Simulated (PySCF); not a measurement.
AlClH4O2Si, SMILES [OH][Al]([Cl])[O][SiH3]. Heavy atoms are numbered as in [Al:1]([Cl:2])([OH:3])[O:5][SiH3:6]. Hydrogens are named by the atom that carries them.

The structure is a stationary point at PBE0-D3(BJ)/def2-SVP. The structure was generated by enumeration; whether it is a known compound was not checked. One conformer was computed; it need not be the lowest.

Computed with HF/def2-TZVP in PySCF.

ESP charges are fitted to the potential on shells at 1.4 to 2.0 van der Waals radii. Atomic charges (e), one atom of each kind:

```csv
atom,IAO,Mulliken,meta-Löwdin,Löwdin,ESP fit
Al1,1.43,0.94,1.34,-0.31,1.24
Cl2,-0.40,-0.33,-0.37,0.29,-0.34
O3 (OH),-0.89,[?],-0.84,-0.16,-0.91
H on O3,0.38,[?],0.36,0.19,0.46
O5,-1.01,[?],-0.96,-0.05,-0.63
Si6 (SiH3),1.09,0.46,0.94,0.24,0.49
H on Si6,-0.20,-0.07,-0.16,-0.07,-0.09
```

Q: Fill in the missing entries. (An estimate is asked for; the answer gives what the named calculation found.)

A: 
- O3 (OH), Mulliken: -0.66
- H on O3, Mulliken: 0.35
- O5, Mulliken: -0.55
